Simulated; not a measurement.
Species: Ta3+. Configuration: [Xe] 4f14 5d1.75 6d0.25 (fractional occupations, a model configuration). Calculated with a radial shooting solver on a logarithmic mesh with Libxc functionals: Dirac Kohn-Sham, B86b exchange with PBE correlation, spin-unpolarised, spherical densities, point nucleus; open shells fill j = l - 1/2 first.

Spin-orbit splittings of the eigenvalues, e(l+1/2) - e(l-1/2), with zeta = 2 splitting/(2l+1) and mean radii in bohr:

| shell | occ. | splitting (eV) | zeta (eV) | <r> j=l-1/2 | <r> j=l+1/2 |
|---|---|---|---|---|---|
| 2p | 6 | 1271 | 847.0 | 0.06487 | 0.07271 |
| 3p | 6 | 273.5 | 182.4 | 0.1942 | 0.2088 |
| 3d | 10 | 59.57 | 23.83 | 0.1829 | 0.1874 |
| 4p | 6 | 62.96 | 41.97 | 0.4644 | 0.4975 |
| 4d | 10 | 11.56 | 4.625 | 0.5165 | 0.5279 |
| 4f | 14 | 1.986 | 0.5675 | 0.6316 | 0.6421 |
| 5p | 6 | 8.954 | 5.969 | 1.208 | 1.306 |
| 5d | 1.75 | 0.8399 | 0.3360 | 1.799 | 1.844 |
| 6p | 0 | 1.353 | 0.9022 | 3.104 | 3.298 |
| 6d | 0.25 | 0.1621 | 0.06483 | 4.596 | 4.658 |

Cost: the run behind this needed 0.21 s (wall time) on one thread (processor not recorded).
